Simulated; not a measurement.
Reaction (substitution at a C–Al bond): `N[CH2][Al]([OH])[OH]` + `O[SiH](O)F` → `NCO[SiH](O)F` + `[OH][AlH][OH]`

Isolated molecules relaxed with PBE0-D4/def2-TZVP; ΔE leaves out vibrations. CBS: MP2 limit from def2 TZ/QZ plus the TZ coupled-cluster correction, frozen cores. This one scheme is used for every species. DFT in def2-TZVPP. Each species was taken in one conformer, which may not be the lowest.

`N[CH2][Al]([OH])[OH]`:

Z-matrix (Å, degrees):
```
C
Al 1 1.965
N 1 1.467 2 109.7
H 1 1.101 2 113.1 3 -129.6
H 1 1.098 2 105.5 3 116.1
O 2 1.695 1 119.5 3 -9.0
O 2 1.693 1 124.3 3 171.1
H 3 1.012 1 111.0 2 -67.4
H 3 1.013 1 111.4 2 174.1
H 6 0.958 2 117.8 1 -7.5
H 7 0.954 2 123.9 1 -2.8
```

`O[SiH](O)F`:

Z-matrix (Å, degrees):
```
Si
O 1 1.619
F 1 1.595 2 111.7
O 1 1.630 2 108.7 3 118.8
H 1 1.469 2 107.5 3 -117.0
H 2 0.959 1 118.7 3 -79.5
H 4 0.958 1 118.6 2 -158.0
```

`NCO[SiH](O)F`:

Z-matrix (Å, degrees):
```
C
O 1 1.433
N 1 1.415 2 112.8
H 1 1.094 2 108.2 3 -120.8
H 1 1.095 2 109.3 3 121.2
Si 2 1.623 1 125.7 3 -159.5
H 3 1.012 1 111.4 2 -60.0
H 3 1.012 1 111.5 2 61.1
O 6 1.627 2 114.1 1 -66.1
F 6 1.588 2 104.6 1 173.5
H 6 1.472 2 112.5 1 54.4
H 9 0.959 6 119.2 2 -59.5
```

`[OH][AlH][OH]`:

Z-matrix (Å, degrees):
```
Al
O 1 1.692
O 1 1.692 2 124.1
H 1 1.565 2 117.9 3 -180.0
H 2 0.954 1 126.5 3 0.0
H 3 0.954 1 126.6 2 0.0
```

```tsv
level	ΔE (kcal/mol)	difference from CCSD(T)/CBS
PBE-D4	8.6	-0.8
r2SCAN-D4	8.4	-1.0
B2PLYP	8.0	-1.4
PBE	8.7	-0.7
PBE0	8.8	-0.6
MP2/def2-TZVPP	9.5	0.1
CCSD/def2-TZVPP	8.2	-1.2
HF/def2-QZVPP	4.5	-4.9
SCS-MP2/def2-QZVPP	8.7	-0.7
MP2/CBS(def2)	10.5	1.1
CCSD(T)/CBS	9.4	0
```

Largest T1 diagnostic among the species: 0.012.

In def2-TZVPP, CCSD(T) changes the Hartree–Fock value by +3.9 kcal/mol (the triples alone add +0.1 kcal/mol) and MP2 changes it by +4.9 kcal/mol.

CCSD(T)/CBS has its own doubt, a few kJ/mol and more with outer-core shells, so smaller differences from it don't rank the levels.

Wall times of runs on species here (6 to 12 atoms): PBE-D4/def2-TZVPP single point (4 runs), 0.45 to 3.3 s each on 2 to 4 threads; r2SCAN-D4/def2-TZVPP single point (4 runs), 0.75 to 6.5 s each on 2 to 4 threads; MP2/def2-QZVPP single point (2 runs), 20 to 33 s each on 4 threads; CCSD(T)/def2-TZVPP single point (4 runs), 2.7 s to 7.4 min each on 2 to 4 threads, plus one NVIDIA H100 GPU for one of the runs. They ran on Arm Neoverse V1 or Intel Xeon 6975P-C (where recorded). Some hosts and some GPUs were shared, and the program was a development build.
